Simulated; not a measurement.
One change: `O=C([SiH3])O[SiH3]` becomes `CC(=O)O[SiH3]`.

PBE0-D4/def2-TZVP geometries, multiplicity 1.

```
                               property  `O=C([SiH3])O[SiH3]`
    LUMO energy (B3LYP/def2-TZVPP) / eV                 -1.26
  LUMO energy (ωB97M-V/def2-TZVPP) / eV                  1.16
HOMO–LUMO gap (ωB97M-V/def2-TZVPP) / eV                 11.58
    HOMO energy (B3LYP/def2-TZVPP) / eV                 -7.84
  HOMO–LUMO gap (B3LYP/def2-TZVPP) / eV                  6.58
   HOMO–LUMO gap (PBE0/def2-TZVPP) / eV                  7.06
```

(1) Give the same properties after the change, and the shifts. (Estimate.)

## Answers

(1) Computed: 
```json
{"property": "LUMO energy (B3LYP/def2-TZVPP) / eV", "`CC(=O)O[SiH3]`": "-0.34", "shift": "0.92"}
{"property": "LUMO energy (ωB97M-V/def2-TZVPP) / eV", "`CC(=O)O[SiH3]`": "1.80", "shift": "0.64"}
{"property": "HOMO–LUMO gap (ωB97M-V/def2-TZVPP) / eV", "`CC(=O)O[SiH3]`": "12.53", "shift": "0.95"}
{"property": "HOMO energy (B3LYP/def2-TZVPP) / eV", "`CC(=O)O[SiH3]`": "-8.02", "shift": "-0.18"}
{"property": "HOMO–LUMO gap (B3LYP/def2-TZVPP) / eV", "`CC(=O)O[SiH3]`": "7.69", "shift": "1.11"}
{"property": "HOMO–LUMO gap (PBE0/def2-TZVPP) / eV", "`CC(=O)O[SiH3]`": "8.23", "shift": "1.17"}
```

With PBE0 the HOMO falls by 0.20 eV and the LUMO rises by 0.97 eV, so the gap widens by about 1.17 eV. PBE moves the HOMO by -0.01 eV and ωB97M-V by -0.32 eV.

B3LYP here is the variant with VWN-RPA as its local correlation; programs differ in this.

Positive LUMOs are unbound, so they and the gaps depend on the basis.

Wall-clock times of runs on species here (11 atoms): PBE0-D4/def2-TZVPP single point (2 runs), 2.7 to 3.4 s each; B97M-V/def2-TZVPP single point, 8.5 s; wB97M-V/def2-TZVPP single point (2 runs), 10 to 13 s each; PBE0-D4/def2-TZVP relaxation (2 runs), 29 to 30 s each; PBE0-D4/def2-TZVP vibrational analysis, 2.3 min. They ran on 4 threads of Arm Neoverse V1 (where recorded). Some hosts were shared, so the times are rough. The program was a development build.
